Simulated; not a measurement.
Reactions of `OC([SiH3])N[SiH3]`.

Program: an electronic-structure code. Geometries: PBE0-D4/def2-TZVP. ΔE: electronic, gas phase. CCSD(T)/CBS adds triple-zeta CCSD(T) − MP2 to the extrapolated MP2 energy (def2 sets, frozen cores). This one scheme is used for every species. Functionals use def2-TZVPP. Elements past krypton have def2 core potentials. For Sb, Sn outer-core shells are correlated without core-valence functions, which leaves a few kJ/mol of doubt a bond. Each species was taken in one conformer, which may not be the lowest.

```csv
reaction,CCSD(T)/CBS(def2) (kcal/mol)
`OC([SiH3])N[SiH3]` + H–F → `OC(F)[SiH3]` + `N[SiH3]`,3.4
`OC([SiH3])N[SiH3]` → `CO[SiH2][SiH2]N`,-33.3
`OC([SiH3])N[SiH3]` → `N[SiH2]OC[SiH3]`,-37.5
`OC([SiH3])N[SiH3]` → `CN([SiH3])[SiH2]O`,?
`OC([SiH3])N[SiH3]` + NH₃ → `NC([SiH3])N[SiH3]` + H₂O,0.4
`OC([SiH3])N[SiH3]` + `NB(N)O` → `NB(N)O[SiH3]` + `OCN[SiH3]`,?
`OC([SiH3])N[SiH3]` + `N[BH][SbH2]` → `N[B]([SiH3])[SbH2]` + `OCN[SiH3]`,?
`OC([SiH3])N[SiH3]` + CH₃SH → `CSC(O)[SiH3]` + `N[SiH3]`,-3.3
`OC([SiH3])N[SiH3]` + `[OH][SnH2][NH][SiH3]` → `[SiH3][NH][SnH2][SiH3]` + `OC(O)N[SiH3]`,3.4
`OC([SiH3])N[SiH3]` → `C[SiH2]O[SiH2]N`,-92.3
```

(1) Fill in the missing values. (Estimate.)

Largest T1 diagnostic: 0.014, for `N[B]([SiH3])[SbH2]`.

## Answers

(1) The calculation gave: `OC([SiH3])N[SiH3]` → `CN([SiH3])[SiH2]O`: -58.1 kcal/mol; `OC([SiH3])N[SiH3]` + `NB(N)O` → `NB(N)O[SiH3]` + `OCN[SiH3]`: -28.3 kcal/mol; `OC([SiH3])N[SiH3]` + `N[BH][SbH2]` → `N[B]([SiH3])[SbH2]` + `OCN[SiH3]`: -3.3 kcal/mol.

Wall times of runs on species here (2 to 15 atoms): PBE0-D4/def2-TZVPP single point (21 runs), 0.15 to 10 s each on 2 to 4 threads, plus one NVIDIA H100 GPU for 2 of the runs; CCSD(T)/def2-TZVPP single point (21 runs), 0.25 s to 16 min each on 2 to 4 threads, plus one NVIDIA H100 GPU for 2 of the runs. They ran on various AMD EPYC, Arm Neoverse and Intel Xeon processors (where recorded). Some hosts and some GPUs were shared, and the program was a development build.
